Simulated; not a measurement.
Species: No5+. Configuration: [Xe] 4f14 5d10 5f(up 6.5, down 6.5) 6p6 6s(up 0, down 0) (fractional occupations, a model configuration). Calculated with a radial shooting solver on a logarithmic mesh with Libxc functionals: scalar-relativistic Kohn-Sham, LDA (Slater exchange, Perdew-Wang correlation), spin-polarised, spherical densities, finite nucleus; Fermi nuclear charge, rms radius 5.9 fm (estimated from 0.836 A^(1/3) + 0.57 fm).

Normalised radial functions P(r) = r R(r), r in bohr:

```
   r/bohr * 5d, o 6s, + 5f (the largest magnitude, 1.38, reaches the edge; | marks zero, & curves that meet)
 0.001359                             & o
 0.001569                             & o
 0.001812                             &  o
 0.002093                             &  o
 0.002417                             &  o
 0.002791                             &  o
 0.003223                             &  o
 0.003723                             &  o
 0.004299                             &  o
 0.005005                             &  o
  0.00578                             &  o
 0.006675                             &  o
 0.007709                             & o
 0.008903                             & o
  0.01028                             &o
  0.01187                             &*
  0.01371                            o+*
  0.01584                            o+*
  0.01829                           o +*
  0.02112                          o  + *
  0.02459                         o   +  *
   0.0284                         o   +   *
   0.0328                         o   +    *
  0.03788                         o   +     *
  0.04375                          o  |+     *
  0.05052                            o|+       *
  0.05835                             |o+       *
  0.06738                             | + o      *
  0.07782                             |  + o     *
  0.08987                             |    +o   *
   0.1046                             |     & *
   0.1208                             |  o*   +
   0.1395                            *o         +
   0.1612                      *  o   |          +
   0.1861                 *   o       |           +
    0.215              *     o        |          +
   0.2482              *       o      |         +
   0.2867                 *         o |      +
   0.3311                        *    |  +o
   0.3824                          +  |   *     o
   0.4416                    +        |           o*
   0.5141               +             |         o           *
   0.5937           +                 |   o                     *
   0.6857        +               o    |                          *
   0.7919       +        o            |                       *
   0.9145        + o                  |                  *
    1.056       o   +                 |             *
     1.22        o     +              |        *
    1.409            o    +           |    *
    1.627                o   +        |  *
    1.879                     o +     |*
    2.187                         &   *
    2.526                           & *
    2.917                            &*
    3.369                             &
    3.891                             &
    4.494                             &
```

5d: eigenvalue -213.15 eV, 2 radial nodes at r = 0.136, 0.362 bohr, <r> = 0.713 bohr, 90 % of the charge inside 1.03 bohr. 6s (empty): eigenvalue -127.08 eV, 5 radial nodes at r = 0.0126, 0.0533, 0.138, 0.300, 0.636 bohr, <r> = 1.17 bohr, 90 % of the charge inside 1.65 bohr. 5f: eigenvalue -70.416 eV, 1 radial node at r = 0.356 bohr, <r> = 0.963 bohr, 90 % of the charge inside 1.50 bohr.

Time and hardware: the calculation behind this needed 0.42 s of wall time on one thread (processor not recorded).
